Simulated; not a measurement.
One change: `C=[C](Cl)[GeH3]` becomes `C=C(Cl)[SiH2]C`.

PBE0-D4/def2-TZVP geometries, multiplicity 1. Each molecule was computed in one conformer, which needn't be the lowest.

Scalar relativity is left out up to krypton.

```
                                      property  `C=[C](Cl)[GeH3]`
           LUMO energy (B3LYP/def2-TZVPP) / eV              -0.79
zero-point energy (PBE0-D4/def2-TZVP) / kJ/mol              148.0
         HOMO–LUMO gap (B3LYP/def2-TZVPP) / eV               6.58
           HOMO energy (B3LYP/def2-TZVPP) / eV              -7.36
         LUMO energy (ωB97M-V/def2-TZVPP) / eV               1.54
           HOMO–LUMO gap (PBE/def2-TZVPP) / eV               4.90
```

(1) What does the change do to each property? (Estimate.)

Answers

(1) Computed: 
```json
{"property": "LUMO energy (B3LYP/def2-TZVPP) / eV", "`C=C(Cl)[SiH2]C`": "-0.85", "shift": "-0.06"}
{"property": "zero-point energy (PBE0-D4/def2-TZVP) / kJ/mol", "`C=C(Cl)[SiH2]C`": "228.7", "shift": "80.7"}
{"property": "HOMO–LUMO gap (B3LYP/def2-TZVPP) / eV", "`C=C(Cl)[SiH2]C`": "6.46", "shift": "-0.12"}
{"property": "HOMO energy (B3LYP/def2-TZVPP) / eV", "`C=C(Cl)[SiH2]C`": "-7.32", "shift": "0.04"}
{"property": "LUMO energy (ωB97M-V/def2-TZVPP) / eV", "`C=C(Cl)[SiH2]C`": "1.43", "shift": "-0.11"}
{"property": "HOMO–LUMO gap (PBE/def2-TZVPP) / eV", "`C=C(Cl)[SiH2]C`": "4.79", "shift": "-0.11"}
```

With PBE0 the HOMO rises by 0.05 eV and the LUMO falls by 0.07 eV, so the gap narrows by about 0.12 eV. PBE moves the HOMO by 0.05 eV and ωB97M-V by 0.04 eV. The zero-point energy changes by 80.7 kJ/mol with +9 modes.

Positive LUMOs are unbound, so they and the gaps depend on the basis.

B3LYP here is the variant with VWN-RPA as its local correlation; programs differ in this.

Wall times of runs on species here (9 to 12 atoms): PBE0-D4/def2-TZVPP single point (2 runs), 2.2 to 3.9 s each; B97M-V/def2-TZVPP single point (2 runs), 5.5 to 10 s each; wB97M-V/def2-TZVPP single point (2 runs), 7.5 to 14 s each; PBE0-D4/def2-TZVP relaxation (2 runs), 17 to 37 s each; PBE0-D4/def2-TZVP vibrational analysis (2 runs), 95 s to 3.2 min each. They ran on 4 threads of Arm Neoverse V2 or Intel Xeon at 2.6 GHz. The hosts were shared, and the program was a development build.
